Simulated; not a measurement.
Ideal-gas functions of C₃H₃F₂I (`FC(F)/C=C/I`) at 600 K and 1 bar, from a frequency run at PBE0-D4/def2-TZVP.

Molar mass 203.96 g/mol, point group C1 (symmetry number 1), electronic degeneracy 1, moments of inertia 60.85, 869.547, 912.635 u Å². Harmonic wavenumbers (cm⁻¹, unscaled): 97, 136, 153, 224, 422, 515, 616, 756, 832, 968, 992, 1101, 1179, 1208, 1306, 1374, 1397, 1703, 3059, 3203, 3233.

Use S(trans) = R[1.5 ln M + 2.5 ln T − 1.1517]; rotational temperatures θ = 24.2544 K / I; S(rot) = R[ln(√π/σ · √(T³/θAθBθC)) + 1.5]; for each mode x = 1.438777 ν̃/T, S = R[x/(eˣ − 1) − ln(1 − e⁻ˣ)] and H = RT x/(eˣ − 1); 1 cm⁻¹ = 0.0119627 kJ/mol; R = 8.31446 J/(mol·K).

By hand: the entropy, in J/(mol·K).

Translation 189.7. Rotation: θ = 0.3986, 0.0279, 0.0266 K, giving 130.8. Vibration, mode by mode: 20.46, 17.67, 16.70, 13.58, 8.56, 7.07, 5.79, 4.42, 3.83, 2.96, 2.83, 2.30, 1.99, 1.88, 1.56, 1.37, 1.31, 0.72, 0.05, 0.03, 0.03, in all 115.1. Electronic 0.0. Sum 435.6 J/(mol·K).

By hand: H − E and G − E in kJ/mol, counted from the electronic energy.

Zero-point energy ½ × 24474 × 0.0119627 = 146.4; thermal vibration 35.0; translation, rotation and pV give 4 RT = 20.0. H − E = 201.4 kJ/mol, and G − E = 201.4 − 600 × 435.6/1000 = -60.0 kJ/mol.

Vibration gives 26 % of the entropy, 38.1 J/(mol·K) of it from the modes under 150 cm⁻¹: soft modes count most, and the harmonic formula is weakest for them. The sum counts one conformer and one mirror image; others add a mixing term.

Wall-clock times of runs on this molecule (9 atoms): PBE0-D4/def2-TZVP relaxation, 41 s; PBE0-D4/def2-TZVP vibrational analysis, 2.7 min. They ran on 4 threads of Arm Neoverse V2. The hosts were shared, and the program was a development build.
